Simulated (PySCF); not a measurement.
Isomers of C4H12NPSi2, one GFN2-xTB conformer each. Single-point energies are computed at PBE0/pcSseg-1 (PySCF, gas phase, no added dispersion term), electronic only.

| SMILES | GFN2-xTB relative energy (kJ/mol) |
| --- | --- |
| CC#C[Si@H](P)CN[SiH3] | 145.3 |
| [H]/N=C\C1C[SiH2]P[SiH2]C1 | 84.8 |
| C[SiH2]P[SiH2]C#CCN | 216.8 |
| P[SiH2]N[C@@H]1C=CC[SiH2]1 | 38.7 |
| CC#C[Si@](N)(P)[SiH2]C | 187.5 |
| C#C[Si@@](N)(P)CC[SiH3] | 214.1 |
| C=C/C=C/N([SiH3])[SiH2]P | 0.0 |
| NCC[SiH2]C#C[SiH2]P | 244.9 |
| CN(C)[SiH2]C#C[SiH2]P | 140.6 |

Conformers: `[CH3:1][C:2]#[C:3][Si@H:4]([PH2:5])[CH2:6][NH:7][SiH3:8]` with C3–Si4–P5–H 46° and -47°, C3–Si4–C6–N7 -178°, Si4–C6–N7–Si8 150°; `[H]/[N:1]=[CH:2]\[CH:3]1[CH2:4][SiH2:5][PH:6][SiH2:7][CH2:8]1` with N1–C2–C3–C4 -119°, C2–C3–C4–Si5 168°, C3–C4–Si5–P6 56°, C4–Si5–P6–Si7 -36°, Si5–P6–Si7–C8 36°; `[CH3:1][SiH2:2][PH:3][SiH2:4][C:5]#[C:6][CH2:7][NH2:8]` with C1–Si2–P3–Si4 -169°, Si2–P3–Si4–C5 169°, C6–C7–N8–H -59° and 59°; `[PH2:1][SiH2:2][NH:3][C@@H:4]1[CH:5]=[CH:6][CH2:7][SiH2:8]1` with H–P1–Si2–N3 82° and 175°, P1–Si2–N3–C4 175°, Si2–N3–C4–C5 -87°; `[CH3:1][C:2]#[C:3][Si@:4]([NH2:5])([PH2:6])[SiH2:7][CH3:8]` with C3–Si4–N5–H 63° and -76°, C3–Si4–P6–H -64° and -157°, C3–Si4–Si7–C8 -84°; `[CH:1]#[C:2][Si@@:3]([NH2:4])([PH2:5])[CH2:6][CH2:7][SiH3:8]` with C2–Si3–N4–H -63° and 79°, C2–Si3–P5–H 56° and -37°, C2–Si3–C6–C7 -151°, Si3–C6–C7–Si8 -70°; `[CH2:1]=[CH:2]/[CH:3]=[CH:4]/[N:5]([SiH3:6])[SiH2:7][PH2:8]` with C1–C2–C3–C4 179°, C3–C4–N5–Si6 -165°, C4–N5–Si7–P8 44°, N5–Si7–P8–H 37° and 130°; `[NH2:1][CH2:2][CH2:3][SiH2:4][C:5]#[C:6][SiH2:7][PH2:8]` with H–N1–C2–C3 -59° and 59°, N1–C2–C3–Si4 179°, C2–C3–Si4–C5 -178°, C6–Si7–P8–H -44° and 49°; `[CH3:1][N:2]([CH3:3])[SiH2:4][C:5]#[C:6][SiH2:7][PH2:8]` with C1–N2–Si4–C5 -41°, C6–Si7–P8–H -46° and 47°.

Question: What does PBE0/pcSseg-1 give for the same structures?

Answer: 
```
                    SMILES  PBE0/pcSseg-1 E (Eh)  PBE0/pcSseg-1 (kJ/mol)  GFN2-xTB (kJ/mol)  point group
[H]/N=C\C1C[SiH2]P[SiH2]C1           -1134.04976                     0.0               84.8           Cs
    CC#C[Si@](N)(P)[SiH2]C           -1134.03752                    32.2              187.5           C1
P[SiH2]N[C@@H]1C=CC[SiH2]1           -1134.03328                    43.3               38.7           C1
  C=C/C=C/N([SiH3])[SiH2]P           -1134.02666                    60.7                0.0           C1
   C#C[Si@@](N)(P)CC[SiH3]           -1134.01414                    93.5              214.1           C1
       C[SiH2]P[SiH2]C#CCN           -1134.00344                   121.6              216.8           C1
     CC#C[Si@H](P)CN[SiH3]           -1134.00095                   128.2              145.3           C1
     CN(C)[SiH2]C#C[SiH2]P           -1133.99891                   133.5              140.6           C1
       NCC[SiH2]C#C[SiH2]P           -1133.99235                   150.7              244.9           C1
```

GFN2-xTB puts C=C/C=C/N([SiH3])[SiH2]P lowest instead; measured from each level's own lowest isomer, the values differ by up to 155.3 kJ/mol (CC#C[Si@](N)(P)[SiH2]C: 187.5 against 32.2). As drawn, the lowest has a C=N bond, which the highest lacks; the highest has a C≡C bond, which the lowest lacks. Neighbours about 10 kJ/mol apart or less (C[SiH2]P[SiH2]C#CCN and CC#C[Si@H](P)CN[SiH3]; CC#C[Si@H](P)CN[SiH3] and CN(C)[SiH2]C#C[SiH2]P) can change places with a better method, another conformer or zero-point energy.

Question: Which frontier levels, dipoles and rotational constants go with these structures?

Answer: 
| SMILES | HOMO (eV, PBE0/pcSseg-1) | LUMO (eV) | dipole (D) | A, B, C (MHz) |
| --- | --- | --- | --- | --- |
| [H]/N=C\C1C[SiH2]P[SiH2]C1 | -6.99 | -0.20 | 0.79 | 1926, 772.5, 590.8 |
| CC#C[Si@](N)(P)[SiH2]C | -6.91 | -0.39 | 2.25 | 1054, 777.1, 549.4 |
| P[SiH2]N[C@@H]1C=CC[SiH2]1 | -6.56 | 0.18 | 1.28 | 2804, 498.2, 472.0 |
| C=C/C=C/N([SiH3])[SiH2]P | -5.86 | -0.56 | 2.24 | 1214, 825.9, 525.3 |
| C#C[Si@@](N)(P)CC[SiH3] | -7.27 | -0.10 | 1.96 | 1653, 709.4, 632.1 |
| C[SiH2]P[SiH2]C#CCN | -7.10 | -0.25 | 1.21 | 3027, 367.3, 334.8 |
| CC#C[Si@H](P)CN[SiH3] | -6.55 | -0.04 | 2.83 | 1602, 486.9, 388.6 |
| CN(C)[SiH2]C#C[SiH2]P | -6.44 | -0.78 | 1.76 | 3034, 355.9, 336.2 |
| NCC[SiH2]C#C[SiH2]P | -6.79 | -0.68 | 0.80 | 3952, 277.6, 264.7 |

Run times: 9 timed runs behind this (PBE0/pcSseg-1 NMR shielding; inputs of 20 atoms) needed 40 s to 1.7 min of wall time each (median 80 s), on one thread of Arm Neoverse N1 or Arm Neoverse V1. The hosts were shared, so the times are rough.
